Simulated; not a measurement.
Ideal-gas functions of CH4AlNO (`N=[CH][AlH][OH]`) at 800 K and 1 bar, from a frequency run at PBE0-D4/def2-TZVP.

Molar mass 73.03 g/mol, point group Cs (symmetry number 1), electronic degeneracy 1, moments of inertia 41.786, 124.898, 166.684 u Å². Harmonic wavenumbers (cm⁻¹, unscaled): 124, 125, 351, 363, 432, 546, 609, 633, 696, 872, 1205, 1231, 1422, 1641, 1931, 3015, 3412, 3973.

Use S(trans) = R[1.5 ln M + 2.5 ln T − 1.1517]; rotational temperatures θ = 24.2544 K / I; S(rot) = R[ln(√π/σ · √(T³/θAθBθC)) + 1.5]; for each mode x = 1.438777 ν̃/T, S = R[x/(eˣ − 1) − ln(1 − e⁻ˣ)] and H = RT x/(eˣ − 1); 1 cm⁻¹ = 0.0119627 kJ/mol; R = 8.31446 J/(mol·K).

Q: By hand: the entropy, in J/(mol·K).

A: Translation 182.9. Rotation: θ = 0.5804, 0.1942, 0.1455 K, giving 117.7. Vibration, mode by mode: 20.81, 20.74, 12.28, 12.01, 10.62, 8.79, 7.96, 7.67, 6.97, 5.38, 3.34, 3.22, 2.46, 1.80, 1.19, 0.24, 0.13, 0.05, in all 125.6. Electronic 0.0. Sum 426.2 J/(mol·K).

Q: By hand: H − E and G − E in kJ/mol, counted from the electronic energy.

A: Zero-point energy ½ × 22581 × 0.0119627 = 135.1; thermal vibration 50.2; translation, rotation and pV give 4 RT = 26.6. H − E = 211.9 kJ/mol, and G − E = 211.9 − 800 × 426.2/1000 = -129.1 kJ/mol.

Vibration gives 29 % of the entropy, 41.5 J/(mol·K) of it from the modes under 150 cm⁻¹: soft modes count most, and the harmonic formula is weakest for them. The sum counts one conformer and one mirror image; others add a mixing term.

Wall-clock times of runs on this molecule (8 atoms): PBE0-D4/def2-TZVP relaxation, 21 s; PBE0-D4/def2-TZVP vibrational analysis, 77 s. They ran on 2 threads of Arm Neoverse V2. The hosts were shared, and the program was a development build.
